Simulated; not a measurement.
Task: Calculated with a radial shooting solver on a logarithmic mesh with Libxc functionals: scalar-relativistic Kohn-Sham, LB94 model potential, spin-polarised, spherical densities, finite nucleus; open shells are filled with parallel spins first (spin-orbit coupling, left out, can overturn this in heavy ions); Fermi nuclear charge, rms radius of each element as measured or else 0.836 A^(1/3) + 0.57 fm. Response by self-consistent Sternheimer equations with the Hartree and adiabatic LDA kernel, the relativistic mass of each level held fixed and spin-orbit coupling left out. For heavy and open-shell atoms this level of theory can miss by tens of per cent. Estimate the static dipole polarisabilities of Re2+ ([Xe] 4f14 5d5) and Re+ ([Xe] 4f14 5d5 6s1) and the C6 coefficients of the three pairs.

Result: alpha = 11.67 and 26.51 bohr^3; C6 = 73.14 (Re2+-Re2+), 122.6 (Re2+-Re+), 216.8 (Re+-Re+) hartree bohr^6.

Time and hardware: of two timed runs behind this, the shorter needed 1.8 s of wall time and the longer 1.9 s, on one thread (processor not recorded).
